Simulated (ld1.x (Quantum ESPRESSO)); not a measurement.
## Pseudopotential generation for europium (Eu): PAW, PBE, fully relativistic.

ld1.x (Quantum ESPRESSO) 7.5 was run on this input:

```
&input
   title='Eu', zed=63., rel=2, dft='PBE', iswitch=3,
   config='[Xe] 4f6 5d2 6s1 6p0', rel_dist='average',
   nld=5, rlderiv=4.30, eminld=-2.0, emaxld=5.0, deld=0.02
 /
 &inputp
   pseudotype=3, lpaw=.true., tm=.true., lloc=-1, rcloc=3.55,
   nlcc=.true., rcore=3.55,
   which_augfun='BG', rmatch_augfun=3.45,
   file_pseudopw='Eu.UPF', file_wfcaegen='ae.wfc', file_wfcncgen='nc.wfc', file_beta='beta', file_chi='chi', file_wfcusgen='us.wfc'
 /
6
6S  1  0   1.00   0.00  3.30  3.55  0.0
6S  1  0   0.00   0.90  3.30  3.55  0.0
6P  2  1   0.00   0.00  3.05  3.50  0.0
6P  2  1   0.00   1.45  3.05  3.50  0.0
5D  3  2   2.00   0.00  3.70  3.95  0.0
5D  3  2   0.00   1.35  3.70  3.95  0.0
 &test
   configts(1)='5d2 6s1 6p0'
 /
```

Command:

```bash
ld1.x < Eu.in > Eu.out
```

Output (shortened: banner, matrices, multipoles, cross overlaps and the repeated all-electron block are left out):

```
[... start of the log left out ...]
       Zero norm: self consistency problem; state:  3 (l=  0, j=0.5)
       Zero norm: self consistency problem; state:  1 (l=  2, j=1.5)
       Zero norm: self consistency problem; state:  3 (l=  0, j=0.5)
       Zero norm: self consistency problem; state:  1 (l=  2, j=1.5)
       Zero norm: self consistency problem; state:  3 (l=  0, j=0.5)
       Zero norm: self consistency problem; state:  1 (l=  2, j=1.5)
       Zero norm: self consistency problem; state:  3 (l=  0, j=0.5)
       Zero norm: self consistency problem; state:  1 (l=  2, j=1.5)
       Zero norm: self consistency problem; state:  3 (l=  0, j=0.5)
       Zero norm: self consistency problem; state:  1 (l=  2, j=1.5)
       Zero norm: self consistency problem; state:  3 (l=  0, j=0.5)
       Zero norm: self consistency problem; state:  1 (l=  2, j=1.5)
       Zero norm: self consistency problem; state:  3 (l=  0, j=0.5)
       Zero norm: self consistency problem; state:  1 (l=  2, j=1.5)
       Zero norm: self consistency problem; state:  3 (l=  0, j=0.5)
       Zero norm: self consistency problem; state:  1 (l=  2, j=1.5)
       Zero norm: self consistency problem; state:  3 (l=  0, j=0.5)
       Zero norm: self consistency problem; state:  1 (l=  2, j=1.5)
       Zero norm: self consistency problem; state:  3 (l=  0, j=0.5)
       Zero norm: self consistency problem; state:  1 (l=  2, j=1.5)
       Zero norm: self consistency problem; state:  3 (l=  0, j=0.5)
       Zero norm: self consistency problem; state:  1 (l=  2, j=1.5)
       Zero norm: self consistency problem; state:  3 (l=  0, j=0.5)
       Zero norm: self consistency problem; state:  1 (l=  2, j=1.5)
       Zero norm: self consistency problem; state:  3 (l=  0, j=0.5)
       Zero norm: self consistency problem; state:  1 (l=  2, j=1.5)
       Zero norm: self consistency problem; state:  3 (l=  0, j=0.5)
       Zero norm: self consistency problem; state:  1 (l=  2, j=1.5)
       Zero norm: self consistency problem; state:  3 (l=  0, j=0.5)

 %%%%%%%%%%%%%%%%%%%%%%%%%%%%%%%%%%%%%%%%%%%%%%%%%%%%%%%%%%%%%%%%%%%%%%%%%%%%%%
     Error in routine run_pseudo (1):
     Errors in PS-KS equation
 %%%%%%%%%%%%%%%%%%%%%%%%%%%%%%%%%%%%%%%%%%%%%%%%%%%%%%%%%%%%%%%%%%%%%%%%%%%%%%

     stopping ...
```

The run stopped because the pseudo-atom solver did not find the valence states with the expected number of nodes, which is the usual sign of a ghost state.

The run took about 1.6 s on one core of a shared server CPU.
